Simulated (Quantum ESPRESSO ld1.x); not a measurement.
Po80+, 4 electrons, occupied as [He] 2s1.5 3s0.5 (fractional occupations, a model configuration). All-electron calculation, Dirac Kohn-Sham, BLYP, spin-unpolarised, spherical densities, point nucleus. Program: ld1.x of Quantum ESPRESSO 7.5.

Unscreened Slater integrals over Kohn-Sham orbitals (eV). Large and small components are both included. Empty in this configuration: 2p1/2.

integral          value
F0(3s1/2,3s1/2)  166.82
F0(3s1/2,2s1/2)  215.39
G0(3s1/2,2s1/2)  21.746
F0(3s1/2,1s1/2)  262.09
G0(3s1/2,1s1/2)  18.929
F0(3s1/2,2p1/2)  223.50
G1(3s1/2,2p1/2)  23.693
F0(2s1/2,2s1/2)  398.22
F0(2s1/2,1s1/2)  579.99
G0(2s1/2,1s1/2)  74.854
F0(2s1/2,2p1/2)  433.94
G1(2s1/2,2p1/2)  216.34
F0(1s1/2,1s1/2)  1681.0
F0(1s1/2,2p1/2)  688.18
G1(1s1/2,2p1/2)  117.02
F0(2p1/2,2p1/2)  494.78

Time and hardware: the calculation behind this took 0.65 s of wall time on one thread (processor not recorded).
